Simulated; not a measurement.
Reactions of CH₅BFN (`CB(N)F`).

Computed with an electronic-structure code on PBE0-D4/def2-TZVP structures; ΔE is electronic, products minus reactants. CBS: MP2 limit from def2 TZ/QZ plus the TZ coupled-cluster correction, frozen cores. This one scheme is used for every species. Elements past krypton have def2 core potentials. For Te outer-core shells are correlated without core-valence functions, which leaves a few kJ/mol of doubt a bond. Scalar relativity is left out up to krypton. One conformer a species, not always the lowest.

**Question.** Order these by ΔE at CCSD(T)/CBS, lowest first. (An estimate is asked.)
A. `CB(N)F` + `BC=C` → `C=CBB(C)F` + NH₃
B. `CB(N)F` + `[SiH3][Zn][Cl]` → `CB(N)[SiH3]` + `[F][Zn][Cl]`
C. `CB(N)F` + H₂Te → `CB(N)[TeH]` + H–F

**Answer.** C (+0.84 eV), B (+1.30 eV), A (+1.56 eV).

Largest T1 diagnostic: 0.016, for `[F][Zn][Cl]`.

Wall-clock times of runs on species here: PBE0-D4/def2-TZVP vibrational analysis (8 runs), 1.2 s to 3.9 min each. They ran on 2 to 4 threads of various AMD EPYC and Arm Neoverse processors (where recorded). Some shared hosts; development build.
